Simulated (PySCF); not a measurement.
Isomers of C7H9PS, mass 156.016 u with the commonest isotopes. The calculation used PySCF, PBE0-D3(BJ)/def2-SVP geometry optimisation, gas phase. One conformer each, none proved a minimum here; rigid rotors.

Question: Order these by rotational constant A, smallest first.
A. `[CH:1]#[C:2][CH2:3][P:4]1(=[S:5])[CH2:6][CH:7]=[CH:8][CH2:9]1` with C2–C3–P4–S5 180°
B. `[CH3:1][S:2][c:3]1[cH:4][cH:5][c:6]([CH3:7])[cH:8][p:9]1` with C1–S2–C3–C4 180°
C. `[CH3:1][CH2:2]/[CH:3]=[P:4]/[c:5]1[cH:6][cH:7][s:8][cH:9]1` with C1–C2–C3–P4 -1°, C3–P4–C5–C6 -146°

Answer: A (1612 MHz), B (3009 MHz), C (3969 MHz).

Question: Order these by dipole moment, largest first.
A. `[CH3:1][S:2][c:3]1[cH:4][cH:5][c:6]([CH3:7])[cH:8][p:9]1` with C1–S2–C3–C4 180°
B. `[CH:1]#[C:2][CH2:3][P:4]1(=[S:5])[CH2:6][CH:7]=[CH:8][CH2:9]1` with C2–C3–P4–S5 180°
C. `[CH3:1][S:2][c:3]1[cH:4][cH:5][c:6]([CH3:7])[p:8][cH:9]1` with C1–S2–C3–C4 179°
D. `[CH3:1][CH2:2]/[CH:3]=[P:4]/[c:5]1[cH:6][cH:7][s:8][cH:9]1` with C1–C2–C3–P4 -1°, C3–P4–C5–C6 -146°

Answer: B (4.17 D), D (1.07 D), A (0.89 D), C (0.63 D).

Question: Order these by out-of-plane moment Σ m c² = (Ia + Ib − Ic)/2, largest first.
A. `[CH:1]#[C:2][CH2:3][P:4]1(=[S:5])[CH2:6][CH:7]=[CH:8][CH2:9]1` with C2–C3–P4–S5 180°
B. `[CH3:1][CH2:2]/[CH:3]=[P:4]/[c:5]1[cH:6][cH:7][s:8][cH:9]1` with C1–C2–C3–P4 -1°, C3–P4–C5–C6 -146°
C. `[CH3:1][S:2][c:3]1[cH:4][cH:5][c:6]([CH3:7])[cH:8][p:9]1` with C1–S2–C3–C4 180°

Answer: A (76.45 u·Å²), B (13.24 u·Å²), C (3.21 u·Å²).

```json
{"SMILES": "CSc1ccc(C)cp1", "point group": "near Cs", "Ia (u·Å²)": "167.95", "Ib (u·Å²)": "708.35", "Ic (u·Å²)": "869.87", "κ": "-0.89", "μa (D)": "0.87", "μb (D)": "0.17", "μc (D)": "0.04"}
{"SMILES": "CC/C=P/c1ccsc1", "point group": "C1", "Ia (u·Å²)": "127.32", "Ib (u·Å²)": "978.31", "Ic (u·Å²)": "1079.15", "κ": "-0.97", "μa (D)": "0.18", "μb (D)": "0.92", "μc (D)": "0.52"}
{"SMILES": "C#CCP1(=S)CC=CC1", "point group": "Cs", "Ia (u·Å²)": "313.42", "Ib (u·Å²)": "474.81", "Ic (u·Å²)": "635.34", "κ": "-0.34", "μa (D)": "4.04", "μb (D)": "1.06", "μc (D)": "0.00"}
{"SMILES": "CSc1ccc(C)pc1", "point group": "near Cs", "Ia (u·Å²)": "170.70", "Ib (u·Å²)": "745.00", "Ic (u·Å²)": "909.23", "κ": "-0.90", "μa (D)": "0.58", "μb (D)": "0.23", "μc (D)": "0.02"}
```

Time and hardware: 4 timed runs behind this (PBE0-D3(BJ)/def2-SVP geometry optimisation; inputs of 18 atoms) took 64 s to 2.6 min of wall time each, on one thread of various AMD EPYC, Arm Neoverse and Intel Xeon processors. The hosts were shared with other jobs, which can slow a run.
